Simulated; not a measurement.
Consider the ligand exchange at the Al–C bond: `[CH3][Al]([Cl])[O][SiH3]` + HBr → `[SiH3][O][Al]([Cl])[Br]` + CH₄.

Isolated molecules relaxed with PBE0-D4/def2-TZVP; ΔE leaves out vibrations. CCSD(T)/CBS adds triple-zeta CCSD(T) − MP2 to the extrapolated MP2 energy (def2 sets, frozen cores). This one scheme is used for every species. DFT in def2-TZVPP. B3LYP here is the variant with VWN-RPA as its local correlation; programs differ in this. For Br outer-core shells are correlated without core-valence functions, which leaves a few kJ/mol of doubt a bond. Scalar relativity is left out up to krypton. One conformer a species, not always the lowest.

| level | ΔE (kJ/mol) | difference from CCSD(T)/CBS |
| --- | --- | --- |
| revPBE-D4 | -145.0 | 10.6 |
| CAM-B3LYP-D4 | -151.0 | 4.6 |
| B2PLYP | -154.5 | 1.1 |
| revPBE | -146.0 | 9.6 |
| BLYP | -146.0 | 9.6 |
| PBE0 | -150.9 | 4.7 |
| B3LYP | -151.1 | 4.5 |
| r2SCAN0 | -157.9 | -2.3 |
| BHLYP | -158.8 | -3.2 |
| CCSD/def2-SVP | -157.1 | -1.5 |
| CCSD/def2-TZVPP | -153.9 | 1.7 |
| CCSD(T)/def2-TZVPP | -152.3 | 3.3 |
| HF/def2-QZVPP | -169.7 | -14.1 |
| MP2/def2-QZVPP | -159.8 | -4.2 |
| SCS-MP2/def2-QZVPP | -159.0 | -3.4 |
| MP2/CBS(def2) | -161.4 | -5.8 |
| CCSD(T)/CBS | -155.6 | 0 |

Largest T1 diagnostic among the species: 0.010.

From BLYP to BHLYP (50 % exact exchange), in def2-TZVPP and without D4, ΔE moves by −12.8 kJ/mol. In def2-TZVPP, CCSD(T) changes the Hartree–Fock value by +18.0 kJ/mol (the triples alone add +1.6 kJ/mol) and MP2 changes it by +12.2 kJ/mol.

CCSD(T)/CBS has its own doubt, a few kJ/mol and more with outer-core shells, so smaller differences from it don't rank the levels.

Wall times of runs on species here (2 to 11 atoms): revPBE-D4/def2-TZVPP single point (4 runs), 0.25 to 2.7 s each; CAM-B3LYP-D4/def2-TZVPP single point (4 runs), 0.35 to 5.5 s each; PBE0-D4/def2-TZVP relaxation (4 runs), 0.85 s to 2.9 min each; PBE0-D4/def2-TZVP vibrational analysis (4 runs), 1.7 s to 3.7 min each. They ran on 2 to 4 threads of AMD EPYC 7R13 or AMD EPYC 9R45 (where recorded). Some hosts were shared, so the times are rough. The program was a development build.
